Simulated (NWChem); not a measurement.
```
                  SMILES   formula       geometry optimised at
-  ---------------------  --------  --------------------------
A           [OH][AlH][F]    AlH2OF               PBE0/def2-SVP
B  [Si@@H](O)(C=O)[SiH3]  CH6O2Si2  B3LYP/6-31G* (spherical d)
C           [SH][Mg][SH]    MgH2S2               PBE0/def2-SVP
D              [MgH][Cl]     MgHCl  B3LYP/6-31G* (spherical d)
```

### Question
Rank by lowest singlet excitation energy, lowest first, as NWChem gives it at PBE/6-31G*, full TDDFT. Flexible species stand in one conformer each, which need not be the lowest.

### Answer
B (3.15 eV), C (3.89 eV), D (5.59 eV), A (6.77 eV)
